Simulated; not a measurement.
Input (CAM-B3LYP/def2-TZVPD):

Input:
```yaml
crystal:
  periodic: [false, false, false]
  atoms:
    - {symbol: K, position_ang: [-0.00000000, -0.00000000, -1.27568737]}
    - {symbol: Cl, position_ang: [0.00000000, 0.00000000, 1.42576824]}
basis:
  gaussian:
    orbitals: def2-TZVPD
hamiltonian:
  xc: {name: CAM-B3LYP}
magnetization: {spin_polarized: true, initial_magnetization: 2}
```

Output:

```
Functional definition: CAM-B3LYP
integrals: 0.03 GiB planned
664 factors; their error is unknown
integrals: 0.06 GiB planned
203 factors; integrals over basis functions are off by at most 4.3e-5 eV
mean field: 0.37 GiB planned
mean field evaluation 1: about -28846.0694 eV, gradient 4.7e0 eV
mean field evaluation 2: about -28846.1993 eV, gradient 1.2e0 eV
mean field evaluation 4: about -28846.2135 eV, gradient 1.1e-1 eV
mean field evaluation 8: about -28846.2975 eV, gradient 2.4e-2 eV
mean field evaluation 16: about -28846.2975 eV, gradient 3.6e-5 eV
mean field evaluation 32: about -28846.1651 eV, gradient 1.8e0 eV
mean field -28846.29750082 eV, -1060.0818804323 hartree, gradient 9.7e-6 eV, S^2 2.003343; 5 other end points of the search recorded, 0 dependent functions left out
reference -28846.29758781 eV, -1060.0818836294 hartree; 19, 17 occupied and 63, 65 virtual orbitals, 664 factors
Total energy: -28846.29758781 eV, -1060.0818836294 hartree
```
